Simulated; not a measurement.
`C[SiH](F)[SiH2]F` + CH₃NH₂ → `CN[SiH](C)F` + `F[SiH3]` at 700 K and 1 bar (cleavage of the Si–Si bond).

Program: an electronic-structure code. Geometries: PBE0-D4/def2-TZVP. ΔE: electronic, gas phase. CCSD(T)/CBS adds triple-zeta CCSD(T) − MP2 to the extrapolated MP2 energy (def2 sets, frozen cores). This one scheme is used for every species. One conformer a species, not always the lowest.

```csv
species,CCSD(T)/CBS energy (Eh),H − E (kJ/mol),S (J/(mol·K))
`C[SiH](F)[SiH2]F`,-819.53717,266.8,503.9
CH₃NH₂,-95.75281,207.6,296.6
`CN[SiH](C)F`,-524.60225,359.0,489.6
`F[SiH3]`,-390.72345,108.4,291.4
```

H − E and S are ideal-gas, rigid-rotor, harmonic terms from PBE0-D4/def2-TZVP, for one conformer and one mirror image of each species. 1 Eh = 2625.50 kJ/mol, R = 8.31446 J/(mol·K).

By hand: ΔE, ΔH, ΔS and ΔG.

ΔE = (-524.60225) + (-390.72345) − (-819.53717) − (-95.75281) = -0.03572 Eh = -93.8 kJ/mol. Δ(H − E) = 359.0 + 108.4 − 266.8 − 207.6 = -7.0, so ΔH = -100.8 kJ/mol. ΔS = 489.6 + 291.4 − 503.9 − 296.6 = -19.5 J/(mol·K). ΔG = -100.8 − 700 × (-19.5)/1000 = -87.1 kJ/mol.

By hand: the equilibrium constant, and the temperature at which ΔG would vanish if ΔH and ΔS stayed fixed.

log₁₀ K = −ΔG/(RT ln 10) = 6.5. ΔG = 0 at ΔH/ΔS = 5169 K, far beyond where these terms or the molecules hold.

ΔH outweighs TΔS. A doubt of 5 kJ/mol in ΔE shifts log₁₀ K by 0.4 here. Other conformers and mirror images would add mixing entropy, several J/(mol·K) or more a flexible species. Modes under 60 cm⁻¹, often nearly free rotors, make the harmonic entropy too high. These are equilibria of isolated gas molecules and say nothing of rates. Largest T1 diagnostic: 0.012 (customary marks: 0.02 for closed shells, 0.045 for open ones).

Wall-clock times of runs on species here (5 to 13 atoms): PBE0-D4/def2-TZVP relaxation (4 runs), 2.8 to 33 s each; PBE0-D4/def2-TZVP vibrational analysis (4 runs), 7.5 s to 3.5 min each. They ran on 2 to 4 threads of Arm Neoverse V1 (where recorded). Some hosts were shared, so the times are rough. The program was a development build.
